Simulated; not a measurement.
`[F][AlH][CH2][SiH2]S` + `[CH3][SnH2][F]` → `[CH3][SnH2][SiH2]S` + `F[CH2][AlH][F]`  (redistribution)

Computed with an electronic-structure code on PBE0-D4/def2-TZVP structures; ΔE is electronic, products minus reactants. CCSD(T)/CBS adds triple-zeta CCSD(T) − MP2 to the extrapolated MP2 energy (def2 sets, frozen cores). def2 core potentials past Kr. For Sn outer-core shells are correlated without core-valence functions, which leaves a few kJ/mol of doubt a bond. Each species was taken in one conformer, which may not be the lowest. Close contacts that the SMILES don't draw, and that count in the energies: S···Al 2.56 Å in `[F][AlH][CH2][SiH2]S`.

| species | HF/def2-TZVPP energy (Eh) |
| --- | --- |
| `[F][AlH][CH2][SiH2]S` | -1069.40157 |
| `[CH3][SnH2][F]` | -353.64761 |
| `[CH3][SnH2][SiH2]S` | -942.39610 |
| `F[CH2][AlH][F]` | -480.57860 |

Problem. Work out ΔE.

Solution. ΔE = (-942.39610) + (-480.57860) − (-1069.40157) − (-353.64761) = 0.07448 Eh = +46.7 kcal/mol. CCSD(T)/CBS gives +50.9 kcal/mol.

Largest T1 diagnostic among the species: 0.013.

The D4 term adds +1.4 kcal/mol with B3LYP and +0.6 kcal/mol with PBE0; it sums over pairs of atoms, weighted by their polarisabilities, and B3LYP, whose exchange is more repulsive, gets the larger term. From PBE to PBE0 (25 % exact exchange), in def2-TZVPP and without D4, ΔE moves by +1.3 kcal/mol. In def2-TZVPP, CCSD(T) changes the Hartree–Fock value by +2.9 kcal/mol (the triples alone add +0.7 kcal/mol) and MP2 changes it by +5.7 kcal/mol.

B3LYP here is the variant with VWN-RPA as its local correlation; programs differ in this.

Wall times of runs on species here (7 to 12 atoms): PBE0-D4/def2-TZVPP single point (4 runs), 2.5 to 3.6 s each on 2 to 4 threads; PBE0-D4/def2-TZVP relaxation (4 runs), 16 to 47 s each on 2 to 4 threads; CCSD(T)/def2-TZVPP single point (4 runs), 54 s to 4 min each on 2 to 4 threads; PBE0-D4/def2-TZVP vibrational analysis (2 runs), 79 to 89 s each on 2 threads. They ran on various Arm Neoverse and Intel Xeon processors (where recorded). Some hosts were shared, so the times are rough. The program was a development build.
